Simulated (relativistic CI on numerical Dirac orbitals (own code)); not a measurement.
Rf LXXIII: computed level list

These numbers are calculated, not measured: Dirac-Coulomb-Breit CI, KLI orbitals optimised for each configuration, a model potential for QED, unscaled Slater integrals (own radial code, finite nucleus).

Configuration list (outside the closed core [Ar] 3d10): 4s²4p², 4s²4p4d, 4s4p³, 4s²4d², 4s²4p4f, 4p⁴, 4s4p²4d, 4s²4f², 4s4p²4f, 4p²4d², 4s²4d4f, 4s4p4d², 4p³4d, 4p²4f², 4s4p4d4f, 4p³4f. Levels of other configurations are missing.

| No. | Configuration | Term | J | E (Ry) | % | Next component (%) | Landé g | Lifetime (s) |
| --- | --- | --- | --- | --- | --- | --- | --- | --- |
| 41 | 4s4p²4d | ⁵D | 0 | 121.836 | 76 | 14 ³P |  | 5.10e-13 |
| 42 | 4s4p²4d | ⁵F | 2 | 121.893 | 42 | 22 ³F | 1.066 | 3.55e-13 |
| 43 | 4s4p²4d | ⁵F | 3 | 122.227 | 41 | 36 ³F | 1.114 | 1.66e-12 |
| 44 | 4s4p²4d | ³G | 4 | 123.286 | 33 | 27 ³F | 1.141 | 7.18e-12 |
| 45 | 4s4p²4d | ³F | 2 | 124.173 | 61 | 13 ³P | 0.920 | 9.37e-14 |
| 46 | 4s4p²4d | ³D | 3 | 124.550 | 25 | 24 ¹F | 1.123 | 5.83e-14 |
| 47 | 4s4p²4d | ³D | 1 | 124.665 | 22 | 18 ³P | 1.191 | 5.67e-14 |
| 48 | 4s4p²4d | ³D | 2 | 124.856 | 31 | 21 ³P | 1.350 | 4.42e-14 |
| 49 | 4s4p²4d | ³D | 1 | 124.949 | 37 | 22 ⁵P | 1.247 | 5.70e-14 |
| 50 | 4s4p²4d | ³G | 3 | 124.960 | 28 | 25 ³F | 1.073 | 5.81e-14 |
| 51 | 4s4p²4d | ³D | 1 | 126.585 | 38 | 25 ¹P | 0.995 | 2.92e-14 |
| 52 | 4s4p²4d | ³F | 2 | 126.769 | 30 | 23 ¹D | 0.994 | 2.98e-14 |
| 53 | 4s4p²4d | ³P | 0 | 126.891 | 68 | 15 ¹S |  | 3.34e-14 |
| 54 | 4s4p²4d | ⁵D | 4 | 130.260 | 46 | 34 ⁵F | 1.379 | 1.23e-11 |
| 55 | 4s4p²4d | ³G | 5 | 131.557 | 63 | 36 ⁵F | 1.259 | 2.26e-11 |
| 56 | 4s4p²4d | ³P | 2 | 131.619 | 32 | 17 ³D | 1.331 | 2.26e-13 |
| 57 | 4s²4d² | ³F | 2 | 131.774 | 59 | 22 ¹D | 0.837 | 2.54e-14 |
| 58 | 4s4p²4d | ³F | 3 | 132.306 | 41 | 25 ⁵P | 1.282 | 4.35e-13 |
| 59 | 4s4p²4d | ³D | 3 | 132.834 | 62 | 12 ¹F | 1.295 | 2.69e-13 |
| 60 | 4s²4d² | ³P | 0 | 132.939 | 57 | 32 ¹S |  | 2.35e-14 |
| 61 | 4s4p²4d | ³P | 1 | 132.949 | 34 | 31 ³D | 1.154 | 4.89e-13 |
| 62 | 4s4p²4d | ³F | 4 | 133.114 | 39 | 38 ¹G | 1.153 | 3.61e-13 |
| 63 | 4s4p²4d | ¹D | 2 | 133.274 | 34 | 20 ³P | 1.092 | 1.97e-13 |
| 64 | 4s4p²4d | ³D | 3 | 133.668 | 42 | 27 ³F | 1.234 | 7.35e-14 |
| 65 | 4s4p²4d | ³F | 4 | 133.893 | 59 | 25 ³G | 1.176 | 1.18e-13 |
| 66 | 4s4p²4d | ³D | 1 | 134.009 | 38 | 30 ¹P | 0.939 | 1.60e-13 |
| 67 | 4s4p²4d | ³S | 1 | 134.770 | 29 | 24 ³P | 1.320 | 1.60e-13 |
| 68 | 4s4p²4d | ³P | 0 | 134.816 | 51 | 42 ¹S |  | 2.62e-13 |
| 69 | 4s4p²4d | ³D | 2 | 134.934 | 41 | 26 ¹D | 1.159 | 9.14e-14 |
| 70 | 4s4p²4d | ¹F | 3 | 135.086 | 45 | 31 ³F | 1.065 | 8.63e-14 |

Energies count from the lowest computed level; lifetimes are radiative, by E1, M1, E2, M2 decay to levels of this space only.

The mean weight of the leading LS term, summed over parents, in these 30 levels is 43 %, and that of the leading jj configuration (from the same eigenvectors) 95 %, so jj coupling describes them better and the LS labels are nominal.

At this charge energies of transitions that change n are usually good to better than 1 %, and those within a shell (Δn = 0) to a few per cent.

LS names give the leading component of a level, which can be under half, so a name can repeat, a term be missing and a line seem to break the LS rules.

The run behind this took 0.9 s of wall time on one thread (processor not recorded).
